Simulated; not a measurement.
Results of a calculation; reference values are marked as such.
All-electron atom: Rf8+ in [Rn] 5f10.

Level of theory: scalar-relativistic Kohn-Sham, r2SCAN, spin-polarised, spherical densities, finite nucleus; open shells are filled with parallel spins first (spin-orbit coupling, left out, can overturn this in heavy ions); meta-GGA in the generalised Kohn-Sham scheme; Fermi nuclear charge, rms radius 5.95 fm (estimated from 0.836 A^(1/3) + 0.57 fm) (a radial shooting solver on a logarithmic mesh with Libxc functionals).

Energy parts (eV):
part                       energy
total                 -1046245.48
kinetic                1308841.29
electron-nucleus      -2708224.95
Hartree                 369123.73
exchange-correlation    -15985.56

Orbitals (lengths in bohr, moments of r in powers of bohr):
| orbital | occ. | eigenvalue (eV) | <r^4> |
|---|---|---|---|
| 1s up | 1 | -157938.8 | 9.869e-08 |
| 1s down | 1 | -157938.8 | 9.869e-08 |
| 2s up | 1 | -31183.82 | 0.00001262 |
| 2s down | 1 | -31183.81 | 0.00001262 |
| 2p up | 3 | -24595.82 | 0.00001339 |
| 2p down | 3 | -24595.80 | 0.00001339 |
| 3s up | 1 | -8288.719 | 0.0004442 |
| 3s down | 1 | -8287.514 | 0.0004441 |
| 3p up | 3 | -6503.977 | 0.0005950 |
| 3p down | 3 | -6502.659 | 0.0005949 |
| 3d up | 5 | -5240.461 | 0.0004709 |
| 3d down | 5 | -5239.440 | 0.0004708 |
| 4s up | 1 | -2364.243 | 0.008453 |
| 4s down | 1 | -2363.711 | 0.008458 |
| 4p up | 3 | -1782.915 | 0.01268 |
| 4p down | 3 | -1782.626 | 0.01268 |
| 4d up | 5 | -1299.008 | 0.01553 |
| 4d down | 5 | -1298.601 | 0.01551 |
| 4f up | 7 | -823.7359 | 0.01511 |
| 4f down | 7 | -822.7618 | 0.01507 |
| 5s up | 1 | -661.2419 | 0.1327 |
| 5s down | 1 | -658.1854 | 0.1317 |
| 5p up | 3 | -473.1160 | 0.2260 |
| 5p down | 3 | -469.0382 | 0.2248 |
| 5d up | 5 | -302.0558 | 0.3995 |
| 5d down | 5 | -297.5201 | 0.4010 |
| 5f up | 7 | -141.6301 | 1.128 |
| 5f down | 3 | -137.3747 | 1.181 |
| 6s up | 1 | -195.4579 | 2.312 |
| 6s down | 1 | -192.6320 | 2.387 |
| 6p up | 3 | -142.7603 | 4.626 |
| 6p down | 3 | -141.0181 | 4.775 |
| 6d up | 0 | -94.3254 | 11.34 |
| 6d down | 0 | -93.2090 | 11.63 |
| 6f up | 0 | -54.7808 | 51.54 |
| 6f down | 0 | -53.7785 | 54.91 |
| 7s up | 0 | -82.1483 | 32.11 |
| 7s down | 0 | -81.1221 | 32.95 |
| 7p up | 0 | -65.2585 | 64.51 |
| 7p down | 0 | -64.2691 | 67.65 |

The highest occupied level is 5f down at -137.37 eV. The spin density at the nucleus is -17.8 e/bohr^3 (1s 0.1, 2s -4.0, 3s -65.8, 4s 83.1, 5s -195.8, 6s 164.5).

Cost: the run behind this took 0.43 s on one thread (processor not recorded).
